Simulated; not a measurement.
Reaction (formal exchange of groups at the Si–O bond): `C[S][Mg][O][SiH3]` + `CC1(F)C=C1` → `CC1(F)C=C1[SiH3]` + `C[S][Mg][OH]`

Computed with an electronic-structure code on PBE0-D4/def2-TZVP structures; ΔE is electronic, products minus reactants. CBS: MP2 limit from def2 TZ/QZ plus the TZ coupled-cluster correction, frozen cores. DFT in def2-TZVPP. B3LYP here is the variant with VWN-RPA as its local correlation; programs differ in this. For Mg outer-core shells are correlated without core-valence functions, which leaves a few kJ/mol of doubt a bond. One conformer a species, not always the lowest.

Problem. Is it downhill or uphill in electronic energy at CCSD(T)/CBS, and by how much? (An estimate is asked.)

Solution. The program gave: Uphill: ΔE = +100.0 kJ/mol.

Problem. What do these levels give: PBE-D4, B3LYP-D4, ωB97M-V, PBE0, CCSD(T)/def2-TZVPP, HF/CBS(def2)? (Best estimate.)

Solution. Computed: PBE-D4 83.6, B3LYP-D4 95.2, ωB97M-V 96.7, PBE0 92.5, CCSD(T)/def2-TZVPP 99.2, HF/CBS(def2) 119.8 kJ/mol.

Largest T1 diagnostic among the species: 0.011.

In def2-TZVPP, CCSD(T) changes the Hartree–Fock value by −18.0 kJ/mol (the triples alone add −2.8 kJ/mol) and MP2 changes it by −20.0 kJ/mol. From PBE to PBE0 (25 % exact exchange), in def2-TZVPP and without D4, ΔE moves by +5.9 kJ/mol. The D4 term adds −4.5 kJ/mol with B3LYP and −2.7 kJ/mol with PBE0; it sums over pairs of atoms, weighted by their polarisabilities, and B3LYP, whose exchange is more repulsive, gets the larger term.

Wall times of runs on species here (8 to 13 atoms): PBE-D4/def2-TZVPP single point (4 runs), 2.6 to 4.2 s each on 2 to 4 threads; CCSD(T)/def2-TZVPP single point (4 runs), 15 s to 7.9 min each on 2 to 4 threads, plus one NVIDIA H100 GPU for one of the runs. They ran on various AMD EPYC, Arm Neoverse and Intel Xeon processors (where recorded). Some hosts and some GPUs were shared, so the times are rough. The program was a development build.
